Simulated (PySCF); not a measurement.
cis-W(AsH3)2(CO)4, C4H6As2O4W (singlet state).
Bonds: W1–As2, W1–C6, W1–As8, W1–C12, W1–C14, W1–C16, C6–O7, C12–O13, C14–O15, C16–O17. Hydrogens: H3, H4, H5 on As2; H9, H10, H11 on As8.

The closed-shell ground state was solved at several levels (PySCF, density fitting, gas phase). Isolated species at its PBE0-D3(BJ)/def2-SVP geometry, gas phase. Atoms past krypton carry effective core potentials; spin–orbit coupling is left out.

| level | basis functions | total energy (Eh) | HOMO (eV) | LUMO (eV) | gap (eV) | dipole (D) |
| --- | --- | --- | --- | --- | --- | --- |
| wB97X-D/pcSseg-1 (def2-TZVP on W) | 288 | -4995.3841 | -7.66 | 0.15 | 7.81 | 6.09 |
| B3LYP/def2-SVPD | 331 | -4995.1053 | -6.03 | -1.81 | 4.22 | 5.88 |

Task: What might PBE0/pcSseg-1 (def2-TZVP on W) (288 basis functions) give for the same quantities?

Result: Total energy -4994.3356 Eh, HOMO -6.13 eV, LUMO -1.47 eV, gap 4.66 eV, dipole 5.92 D.

Task: Over all these levels, which gives the widest orbital gap and which the narrowest?

Result: wB97X-D/pcSseg-1 (def2-TZVP on W) (range-separated hybrid) has the widest, 7.81 eV, and B3LYP/def2-SVPD (global hybrid, 20 % exact exchange) the narrowest, 4.22 eV. Functional and basis both differ between the two, so the spread mixes both effects.

Task: How far do the dipole and the HOMO energy spread over the levels?

Result: The dipole runs from 5.88 to 6.09 D (mean 5.96 D) and the HOMO from -7.66 to -6.03 eV.

The pairwise dispersion term of wB97X-D wasn't added to the energies; at a given geometry it leaves orbitals and properties as they are.

Wall times with 17 atoms in the input: wB97X-D/pcSseg-1 W:def2-TZVP NMR shielding, 78 s; PBE0/pcSseg-1 W:def2-TZVP NMR shielding, 80 s; TDDFT B3LYP/def2-SVPD, 1.7 min. They ran on 2 threads of Intel Xeon Platinum 8488C. This isn't a like-for-like benchmark. The hosts were shared, so the times are rough.
